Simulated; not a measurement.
Input:

Input:
```yaml
crystal:
  periodic: [false, false, false]
  atoms:
    - {symbol: Ga, position_ang: [0.04807129, 0.06649659, -0.24837761]}
    - {symbol: C, position_ang: [-0.15607964, 2.04685315, -0.28099346]}
    - {symbol: C, position_ang: [1.88277316, -0.73062659, -0.15074237]}
    - {symbol: C, position_ang: [-1.45699388, -1.08713406, -0.89257023]}
    - {symbol: H, position_ang: [0.02666227, 2.43079919, -1.28822855]}
    - {symbol: H, position_ang: [0.55478139, 2.53205218, 0.39033267]}
    - {symbol: H, position_ang: [-1.16435032, 2.34854139, 0.00847975]}
    - {symbol: H, position_ang: [2.37265206, -0.66737192, -1.12602838]}
    - {symbol: H, position_ang: [1.86077665, -1.78748044, 0.12729900]}
    - {symbol: H, position_ang: [2.52073995, -0.19678444, 0.55850191]}
    - {symbol: H, position_ang: [-1.49505407, -1.08023488, -1.98512188]}
    - {symbol: H, position_ang: [-1.34124927, -2.12928456, -0.58393385]}
    - {symbol: H, position_ang: [-2.42638803, -0.72487159, -0.54035240]}
    - {symbol: O, position_ang: [-0.40351802, -0.30912026, 1.96522661]}
    - {symbol: H, position_ang: [-1.14569641, -0.92437232, 2.01451668]}
    - {symbol: H, position_ang: [0.35686221, -0.76397989, 2.34826447]}
basis:
  gaussian:
    orbitals: def2-TZVPD
hamiltonian:
  xc: {name: r2SCAN}
total_charge: 1
magnetization: {spin_polarized: true, initial_magnetization: 1}
```

Problem. Which total energy does the run end on?

Solution. -2120.67281 Eh (r2SCAN/def2-TZVPD). The basis has 304 functions.

This state (charge 1, doublet) is run at the relaxed geometry of the species with charge 0 and multiplicity 1.
